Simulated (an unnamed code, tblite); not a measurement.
Removing an electron: MgMe(vinyl) (C₃H₆Mg). Charge 0, multiplicity 1. Geometry: PBE-D4/def2-SVP. The unnamed code, gas phase; energy differences of separate SCF runs; the oxidised species was run as a doublet alone.

Cartesian coordinates in Å:
```
Mg -0.262 0.098 0.484
C 0.185 0.519 2.497
H 0.856 1.400 2.599
H 0.693 -0.332 3.000
H -0.732 0.741 3.085
C -0.690 -0.322 -1.528
C 0.272 -0.509 -2.463
H -1.727 -0.409 -1.917
H 1.355 -0.454 -2.231
H 0.051 -0.732 -3.527
```

The xTB rows come from tblite.

```tsv
level	−HOMO (eV)	vertical IE (eV)	−LUMO (eV)	HOMO–LUMO gap (eV)
GFN1-xTB	10.45	13.43	6.88	3.56
GFN2-xTB	8.71	11.75	6.49	2.22
PBE-D4/def2-TZVP	5.45	8.27	1.24	4.22
```

Question: Estimate the rows for r2SCAN-D4/def2-TZVP, PBE0-D4/def2-TZVP.

Answer: 
```tsv
level	−HOMO (eV)	vertical IE (eV)	−LUMO (eV)	HOMO–LUMO gap (eV)
r2SCAN-D4/def2-TZVP	5.67	8.32	0.99	4.68
PBE0-D4/def2-TZVP	6.64	8.53	0.56	6.08
```

Relaxing the oxidised species (PBE-D4/def2-SVP) changes its energy by -0.29 eV at PBE-D4/def2-TZVP, so the adiabatic ionisation energy to this nearest minimum is 7.99 eV. At PBE0-D4/def2-TZVP it is 8.21 eV.    Raw xTB energy differences between charge states are shifted by several eV; the methods need an empirical correction for them.

The unnamed code was a development build.
